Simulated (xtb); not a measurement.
C₆H₅, charge +1, singlet, at a GFN2-xTB geometry (a state made from the parent by changing its charge).

xtb was given this input:
```
$ xtb mol.xyz --gfn 2 --chrg 1 --alpb dmf --json

# file mol.xyz
11

C     -1.20625571     0.30686346     0.01768822
C     -0.47037511     1.40125300     0.00954867
C      0.89466640     1.01448359    -0.01054969
C      1.25177523    -0.31844333    -0.01835571
C      0.30117292    -1.31869719    -0.00698579
C     -1.08274824    -1.00614870     0.01322593
H     -0.76997613     2.43505510     0.01592288
H      1.62193312     1.81476787    -0.01917587
H      2.30089124    -0.58533149    -0.03373968
H      0.55764352    -2.36923774    -0.01278488
H     -1.83990468    -1.77111870     0.02234774
```

### Question
What does this run give for the HOMO-LUMO gap, partial charges in atom order, total energy?

### Answer

```
Item                                                                                                                         Result
-----------------------------  ----------------------------------------------------------------------------------------------------
HOMO-LUMO gap                                                                                                               2.36 eV
partial charges in atom order  C1 0.14, C2 0.00, C3 0.01, C4 -0.02, C5 0.01, C6 0.00, H7 0.19, H8 0.16, H9 0.16, H10 0.16, H11 0.19
total energy                                                                                                            -14.9117 Eh
```
